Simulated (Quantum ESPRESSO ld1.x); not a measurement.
All-electron atom: the californium ion Cf58+ in [Kr] 4d4.

All-electron calculation, scalar-relativistic Kohn-Sham, revPBE, spin-unpolarised, spherical densities, point nucleus. Program: ld1.x of Quantum ESPRESSO 7.5.

Energy parts (eV):
part                      energy
total                  -824509.5
kinetic                1016388.1
electron-nucleus      -1981598.3
Hartree                 151469.7
exchange-correlation    -10769.0

Orbitals (lengths in bohr, moments of r in powers of bohr; r(max) is where P^2 peaks; r(90%) holds 90 % of the orbital's charge):
orbital  occ.  eigenvalue (eV)    r(max)  <1/r>      <r^2>  r(90%)
1s          2          -139105  0.007183  139.0  0.0002169  0.0231
2s          2         -29290.5   0.04359  32.78   0.003211  0.0813
2p          6         -24324.9   0.03805  26.22   0.002986  0.0808
3s          2         -9860.51    0.1234  12.13    0.02019   0.195
3p          6         -8491.34    0.1277  10.32    0.02208   0.206
3d         10         -7459.97    0.1044  9.493    0.01831   0.193
4s          2         -4574.74    0.2632  5.777    0.08052   0.379
4p          6         -4077.02    0.2796  5.100    0.09083   0.404
4d          4         -3667.28    0.2748  4.727    0.09055   0.409

The highest occupied level is 4d at -3667.3 eV. For comparison, the ionisation energy in NIST's Atomic Spectra Database is 3747 eV (theoretical). In exact Kohn-Sham theory the highest level is minus the ionisation energy, but local and semilocal functionals leave it too shallow, through self-interaction and a potential that decays too fast; potentials with the right tail come closer. Summed over all electrons, <r^2> = 1.449 bohr^2, which gives a Langevin (diamagnetic) susceptibility term of -1.15 x 10^-6 cm^3/mol.

Beside tabulated values, note that spin-unpolarised runs miss the spin-polarisation part of the exchange energy of open shells, and scalar-relativistic runs lack spin-orbit coupling.

The calculation behind this took 0.78 s on one thread of Intel Xeon at 2.6 GHz. The host was shared, so the time is rough.
